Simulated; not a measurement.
Program: an electronic-structure code. Geometries: PBE0-D4/def2-TZVP. ΔE: electronic, gas phase. CBS: MP2 limit from def2 TZ/QZ plus the TZ coupled-cluster correction, frozen cores. Functionals use def2-TZVPP. One conformer a species, not always the lowest.

Consider the cleavage of the Si–B bond: `OBB[SiH3]` + `OCS` → `OCS[SiH3]` + `BBO`.

CCSD(T)/CBS gives -16.5 kcal/mol.

**Question.** Another level gave -14.9 kcal/mol. Which?
A. MP2/def2-TZVPP
B. PBE-QIDH/def2-TZVPP
C. LC-ωPBE/def2-TZVPP
D. revPBE/def2-TZVPP

**Answer.** C. LC-ωPBE -14.9, PBE-QIDH -16.5, revPBE -13.9, MP2/def2-TZVPP -18.1 kcal/mol.

**Question.** What do rigid-rotor, harmonic-oscillator terms from PBE0-D4/def2-TZVP frequencies (298.15 K, 1 bar) make of the CCSD(T)/CBS value? (Best estimate.)

**Answer.** The calculation gave: ΔZPE = +0.8 kcal/mol, ΔH = -15.9 kcal/mol, ΔS = -9 J/(mol·K), ΔG = -15.2 kcal/mol.

Largest T1 diagnostic among the species: 0.014.

Leaving LDA and LC-ωPBE aside and taking each functional with its dispersion term where it has one, the values, not all of them listed here, spread over 2.3 kcal/mol, from BHLYP-D4 to PBE-D4. At CCSD(T), def2-SVP lies +2.6 kcal/mol from the extrapolated value and def2-TZVPP +0.8 kcal/mol. The D4 term adds −1.1 kcal/mol with B3LYP and −0.5 kcal/mol with PBE0; it sums over pairs of atoms, weighted by their polarisabilities, and B3LYP, whose exchange is more repulsive, gets the larger term.

B3LYP here is the variant with VWN-RPA as its local correlation; programs differ in this.

CCSD(T)/CBS has its own doubt, a few kJ/mol and more with outer-core shells, so smaller differences from it don't rank the levels.

Wall-clock times of runs on species here (7 to 10 atoms): CCSD(T)/def2-SVP single point (4 runs), 0.7 to 4 s each; PBE0-D4/def2-TZVPP single point (4 runs), 1.2 to 4.3 s each; PBE0-D4/def2-TZVP relaxation (4 runs), 8.5 s to 1.9 min each; PBE0-D4/def2-TZVP vibrational analysis (4 runs), 35 s to 3 min each. They ran on 2 threads of various Arm Neoverse and Intel Xeon processors. The hosts were shared with other jobs. The program was a development build.
